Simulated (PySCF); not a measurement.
Field gradients from PBE0/pcSseg-1 densities (PySCF, non-relativistic) at GFN2-xTB geometries, isolated species, one conformer each; χzz is the principal value of largest magnitude, with Q(14N) = 0.02044 b, Q(35Cl) = −0.0817 b. GFN2-xTB bond lengths can be off by several hundredths of an ångström, more for odd bonds, and the gradients follow them. The small basis limits the accuracy of the gradients.

(1) Rank these 14N sites by the size of the quadrupole coupling, smallest first.
A. N3 (nitrogen bridging silicon atoms) in `[CH3:1][SiH2:2][N:3]([SiH3:4])[SiH2:5]/[CH:6]=[CH:7]\[C:8]#[N:9]`
B. N1 (primary amine nitrogen) in `[NH2:1][CH2:2][c:3]1[cH:4][cH:5][cH:6][n:7][c:8]1[S:9][SiH3:10]`
C. The C=N nitrogen of `C#C[Si](O)(O)O[SiH2]N=C`
D. N10 (pyrrole-type nitrogen) in `[CH2:1]=[CH:2][c:3]1[cH:4][c:5]([S:6][SiH2:7][CH3:8])[n:9][nH:10]1`
E. N2 (nitrogen bridging silicon atoms) in `[CH3:1][N:2]([SiH3:3])[SiH2:4]/[N:5]=[CH:6]\[CH:7]([F:8])[F:9]`

(2) Rank these 35Cl sites by the size of the quadrupole coupling, smallest first.
A. The silicon-bound chlorine of `CC[C@@H](F)C[C@H](C)[SiH2]Cl`
B. The alkyl chlorine of `CCC[Si@](F)(CC)CCl`
C. The chlorine on a fluorinated carbon of `CC[C@@](C)([SiH3])[C@](C)(F)Cl`
D. The alkyl chlorine of `CC(C)(Cl)C(C)(C)[SiH2]F`

## Answers

(1) A (3.019 MHz), D (3.921 MHz), E (4.174 MHz), C (4.841 MHz), B (5.515 MHz).

(2) A (38.82 MHz), D (65.30 MHz), C (70.80 MHz), B (76.71 MHz).

All sites together:

| nucleus | site | Vzz (au) | η | χzz (MHz) |
| --- | --- | --- | --- | --- |
| 14N | N10 (pyrrole-type nitrogen) in [CH2:1]=[CH:2][c:3]1[cH:4][c:5]([S:6][SiH2:7][CH3:8])[n:9][nH:10]1 | -0.816 | 0.42 | -3.921 |
| 14N | the C=N nitrogen of C#C[Si](O)(O)O[SiH2]N=C | -1.008 | 0.79 | -4.841 |
| 14N | N3 (nitrogen bridging silicon atoms) in [CH3:1][SiH2:2][N:3]([SiH3:4])[SiH2:5]/[CH:6]=[CH:7]\[C:8]#[N:9] | -0.629 | 0.06 | -3.019 |
| 14N | N2 (nitrogen bridging silicon atoms) in [CH3:1][N:2]([SiH3:3])[SiH2:4]/[N:5]=[CH:6]\[CH:7]([F:8])[F:9] | -0.869 | 0.54 | -4.174 |
| 14N | N1 (primary amine nitrogen) in [NH2:1][CH2:2][c:3]1[cH:4][cH:5][cH:6][n:7][c:8]1[S:9][SiH3:10] | -1.148 | 0.16 | -5.515 |
| 35Cl | the alkyl chlorine of CCC[Si@](F)(CC)CCl | 3.996 | 0.02 | -76.71 |
| 35Cl | the chlorine on a fluorinated carbon of CC[C@@](C)([SiH3])[C@](C)(F)Cl | 3.688 | 0.04 | -70.80 |
| 35Cl | the alkyl chlorine of CC(C)(Cl)C(C)(C)[SiH2]F | 3.401 | 0.13 | -65.30 |
| 35Cl | the silicon-bound chlorine of CC[C@@H](F)C[C@H](C)[SiH2]Cl | 2.022 | 0.06 | -38.82 |

Timing: 9 timed runs behind this (PBE0/pcSseg-1 NMR shielding; inputs of 16 to 23 atoms) needed 70 s to 2.2 min of wall time each (median 98 s), on one thread of various Arm Neoverse and Intel Xeon processors. The hosts were shared, so the times are rough.
